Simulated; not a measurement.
The numbers below are computed, except where a source is named.
Cd III, configuration [Kr] 4d10 (the NIST ground configuration).

Code: a radial shooting solver on a logarithmic mesh with Libxc functionals. Model: non-relativistic Kohn-Sham, MS2 meta-GGA, spin-polarised, spherical densities, point nucleus; meta-GGA in the generalised Kohn-Sham scheme; relativity is left out, which matters for an element this heavy.

Energy parts (eV):
part                       energy
total                 -148736.280
kinetic                148674.900
electron-nucleus      -353248.503
Hartree                 59923.472
exchange-correlation    -4086.149

Orbitals (lengths in bohr, moments of r in powers of bohr; r(max) is where P^2 peaks):
orbital  occ.  eigenvalue (eV)   r(max)
1s          2        -25696.14  0.02099
2s          2        -3755.011   0.1163
2p          6        -3497.074  0.09136
3s          2        -716.3165   0.3352
3p          6        -610.9525   0.3223
3d         10        -418.3585   0.2668
4s          2        -118.7095   0.8243
4p          6         -84.9278   0.8598
4d         10         -30.8672   0.9730

The highest occupied level is 4d at -30.867 eV. The density falls to 0.001 e/bohr^3 at r = 3.21 bohr.

Run time: the calculation behind this took 0.17 s on one thread (processor not recorded).
